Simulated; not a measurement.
Species: the thallium ion Tl3+. Configuration: [Kr] 4d10 4f14 5s2 5p5 5d10 6p1 (not the ground configuration).

Calculated with a radial shooting solver on a logarithmic mesh with Libxc functionals: Dirac Kohn-Sham, LDA (Slater exchange, Perdew-Wang correlation), spin-unpolarised, spherical densities, point nucleus; open shells are shared between the two j in proportion to 2j + 1.

Energy parts (hartree):
part                       energy
total                 -20272.6115
kinetic                23494.4226
electron-nucleus      -51138.2518
Hartree                 7740.6356
exchange-correlation    -369.4179

Orbitals (lengths in bohr, moments of r in powers of bohr; <r^-3> diverges for s and p1/2):
orbital      occ.  eigenvalue (hartree)  <r^-3>
1s1/2           2             -3140.708       -
2s1/2           2             -559.9467       -
2p1/2           2             -537.6445       -
2p3/2           4             -461.7966   22380
3s1/2           2             -134.7085       -
3p1/2           2             -124.6433       -
3p3/2           4             -107.7844    5255
3d3/2           4             -91.14485   921.6
3d5/2           6             -87.54234   756.3
4s1/2           2             -31.14003       -
4p1/2           2             -26.80710       -
4p3/2           4             -22.69800    1285
4d3/2           4             -15.61928   203.7
4d5/2           6             -14.85248   163.3
5s1/2           2              -6.18319       -
4f5/2           6              -5.70160   35.33
4f7/2           8              -5.53203   33.51
5p1/2     1.66667              -4.71222       -
5p3/2     3.33333              -3.94325   237.2
5d3/2           4              -1.90368   25.13
5d5/2           6              -1.81140   19.68
6s1/2           0              -1.41221       -
6p1/2    0.333333              -1.07082       -
6p3/2    0.666667              -0.96846   32.09
6d3/2           0              -0.56751   2.993
6d5/2           0              -0.55629   2.454
7p1/2           0              -0.45922       -
7p3/2           0              -0.42850   9.897
5f5/2           0              -0.41918  0.3308
5f7/2           0              -0.41781  0.3153

The highest occupied level is 6p3/2 at -26.353 eV. The configuration is held as typed, so some empty levels lie below it. Summed over all electrons, <r^2> = 42.20 bohr^2, which gives a Langevin (diamagnetic) susceptibility term of -33.4 x 10^-6 cm^3/mol. The density falls to 0.001 e/bohr^3 at r = 3.71 bohr.

Timing: the calculation behind this took 0.21 s (wall time) on one thread (processor not recorded).
